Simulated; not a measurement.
Spin states of diboron tetrachloride, started from a rough parent molecule geometry. Each multiplicity (1, 3) was relaxed separately from this start (or a copy with other small noise):

```xyz
6

Cl    -1.6921    -1.4335     0.6181
B     -0.8617    -0.1061    -0.0818
Cl    -1.7693     1.1235    -0.8977
B      0.8664     0.0944     0.1163
Cl     1.9254    -1.0946    -0.6221
Cl     1.5312     1.4164     0.8672
```

Charge 0. Energies are electronic, without zero-point terms. Runs at multiplicity 5 are not shown (unconverged, doubtful or too high), so this orders the listed states alone. The multiplicity alone is fixed; the spatial state is the one that the search reached.

Q: Which multiplicity is lowest with PBE/def2-TZVP (unrestricted), and by how much?

A: Singlet < triplet. The singlet lies lowest; the triplet follows 65.8 kcal/mol above it.

```tsv
state	ΔE (kcal/mol)	<S²>	point group	bonding	Hessian
singlet	0.0	0.00	D2d	same bonds	minimum
triplet	65.8	2.00	D2h	same bonds	minimum
```

- singlet: Bond lengths (Å): Cl1–B2 1.753, B2–Cl3 1.753, B2–B4 1.687, B4–Cl5 1.753, B4–Cl6 1.753; angles (°): Cl1–B2–Cl3 119.5, Cl1–B2–B4 120.2, Cl3–B2–B4 120.2, B2–B4–Cl5 120.2, B2–B4–Cl6 120.2, Cl5–B4–Cl6 119.5.
- triplet: Bond lengths (Å): Cl1–B2 1.748, B2–Cl3 1.748, B2–B4 1.747, B4–Cl5 1.748, B4–Cl6 1.748; angles (°): Cl1–B2–Cl3 124.9, Cl1–B2–B4 117.6, Cl3–B2–B4 117.5, B2–B4–Cl5 117.5, B2–B4–Cl6 117.6, Cl5–B4–Cl6 124.9.
